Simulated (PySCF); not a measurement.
# How the electrostatic solvation energy scales with the dielectric constant

System: CAuClO (SMILES [O+]#[C-]->[Au][Cl]), singlet, at a GFN2-xTB geometry (such geometries of metal compounds can be far from the true shape) (core potentials on Au). Level: PBE0/def2-SVP run with PySCF. Sums are taken with unrounded values, so a last digit can differ.

IEF-PCM at a fixed geometry gives E(solvent) - E(gas) = -5.12 kcal/mol in dimethylsulfoxide (ε = 46.826). Other solvents: acetonitrile (ε = 35.688), toluene (ε = 2.3741).

Problem. Estimate the other solvents by scaling with f(ε) = (ε - 1)/(2ε + 1) (Onsager, for a dipole).

Solution. f = 0.4842 for dimethylsulfoxide; each estimate is -5.12 × f(ε)/0.4842.
| solvent | f(ε) | estimate (kcal/mol) | IEF-PCM run (kcal/mol) |
|---|---|---|---|
| acetonitrile | 0.4793 | -5.07 | -5.07 |
| toluene | 0.2390 | -2.53 | -2.46 |
The scaling leaves out higher multipoles, the cavity's shape and the solute's polarisation. Cavity and dispersion terms are in neither column.
